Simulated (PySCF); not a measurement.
**Checking a proposed structure**

A compound C$_{5}$H$_{11}$NSi$_{2}$ gives the data below (simulated from a calculation) and was assigned the structure `C=C[SiH2]N([SiH3])C1=CC1`.

¹³C{¹H} NMR (computed): δ 130.4 (C), 128.9 (CH), 124.8 (CH), 119.5 (CH), 10.9 (CH2).

¹H NMR (400 MHz, computed): δ 6.63 (m, 1H), 6.45 (m, 1H), 6.40 (m, 1H), 5.05 (s, 3H), 3.90 (t, 3H), 2.24 (q, 2H).

[PySCF 2.14: GFN2-xTB structure; shielding tensors at PBE0/pcSseg-1 (GIAO); gas phase; single conformer; averaged over atoms made equivalent by symmetry, fast rotation or ring inversion; no relativistic terms]

Scale: ¹H and ¹³C vs TMS (reference shieldings calculated alike).

(1) Compare with the shifts computed for the proposed structure, pairing carbons in order of shift.

(2) Which isomer fits?

Results:

(1) Numbering as in the mapped SMILES `[CH2:1]=[CH:2][SiH2:3][N:4]([SiH3:5])[C:6]1=[CH:7][CH2:8]1`. Hydrogens are named by the atom that carries them.

```json
{"atom": "C1", "computed for proposal": "144.3", "given list": "130.4", "difference": "+13.9"}
{"atom": "C2", "computed for proposal": "142.4", "given list": "128.9", "difference": "+13.5"}
{"atom": "C6", "computed for proposal": "133.0", "given list": "124.8", "difference": "+8.2"}
{"atom": "C7", "computed for proposal": "74.1", "given list": "119.5", "difference": "-45.4"}
{"atom": "C8", "computed for proposal": "13.2", "given list": "10.9", "difference": "+2.3"}
```

The rms difference is 22.4 ppm and the largest -45.4 ppm at C7 (β carbon of an enol-ether or enamine type C=C). The carbon types in order of shift don't match either: CH2, CH, C, CH, CH2 for the proposal against C, CH, CH, CH, CH2 in the data. The proposal doesn't fit.

(2) SMILES C([SiH3])C1=CN([SiH3])C=C1.

- Carbon types of the structure: 1 × C, 3 × CH, 1 × CH2, leaving 6 H on heteroatoms.
- δC 130.4: substituted aromatic carbon.
- δC 128.9, 124.8: aromatic CH next to a ring nitrogen.
- δC 119.5: aromatic CH.
- δH 6.63, 6.40: hydrogen on an aromatic CH next to a ring nitrogen; the ring current deshields protons in the ring plane.

This is the structure that produced the data.

Shifts are as computed. Against solution values, carbons near 30 ppm lie about +3 ppm off and those near 130 ppm about +5 ppm. Of 1309 compounds with measured shifts, 239 miss one by over three times the rms of a fit or turn the order of signals round; such compounds aren't used in these exercises. Multiplicities follow the n + 1 count of equivalent neighbours, as no J values were calculated; m marks all less simple cases, F and P coupling included.

Timing: of two timed runs behind this (PBE0/pcSseg-1 NMR shielding; inputs of 19 atoms), the shorter needed 42 s of wall time and the longer 65 s, on one thread of Arm Neoverse V1 or Arm Neoverse V2. The hosts were shared with other jobs, which can slow a run.
